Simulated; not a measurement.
Reactions of `[OH][In]([F])[CH2]F`.

Isolated molecules relaxed with PBE0-D4/def2-TZVP; ΔE leaves out vibrations. CCSD(T)/CBS adds triple-zeta CCSD(T) − MP2 to the extrapolated MP2 energy (def2 sets, frozen cores). def2 core potentials past Kr. For Br, In, Sn outer-core shells are correlated without core-valence functions, which leaves a few kJ/mol of doubt a bond. Scalar relativity is left out up to krypton. One conformer a species, not always the lowest.

(1) Order these by ΔE at CCSD(T)/CBS, lowest first. (Estimate.)
A. `[OH][In]([F])[CH2]F` + `O[SiH](F)F` → `F[CH2][InH][F]` + `O[Si](O)(F)F`
B. `[OH][In]([F])[CH2]F` + `C=C(Cl)Br` → `[OH][In]([F])[Br]` + `C=C(Cl)CF`
C. `[OH][In]([F])[CH2]F` + `[SiH3][SiH2][SiH3]` → `[OH][InH][F]` + `FC[SiH]([SiH3])[SiH3]`
D. `[OH][In]([F])[CH2]F` + `CB(O)[SiH3]` → `[OH][In]([OH])[F]` + `CB([SiH3])CF`
E. `[OH][In]([F])[CH2]F` + `O[SiH2][SiH3]` → `FCO[SiH2][SiH3]` + `[OH][InH][F]`
F. `[OH][In]([F])[CH2]F` + `S[SiH2][SnH3]` → `[OH][In]([F])[SH]` + `FC[SiH2][SnH3]`

Largest T1 diagnostic: 0.017, for `[OH][In]([OH])[F]`.

Answers

(1) B (-203.5 kJ/mol), A (-84.3 kJ/mol), F (-45.9 kJ/mol), C (-11.7 kJ/mol), E (+12.5 kJ/mol), D (+81.5 kJ/mol).

Wall times of runs on species here: PBE0-D4/def2-TZVP vibrational analysis (11 runs), 43 s to 3.2 min each. They ran on 2 to 4 threads of various AMD EPYC, Arm Neoverse and Intel Xeon processors (where recorded). Some shared hosts; development build.
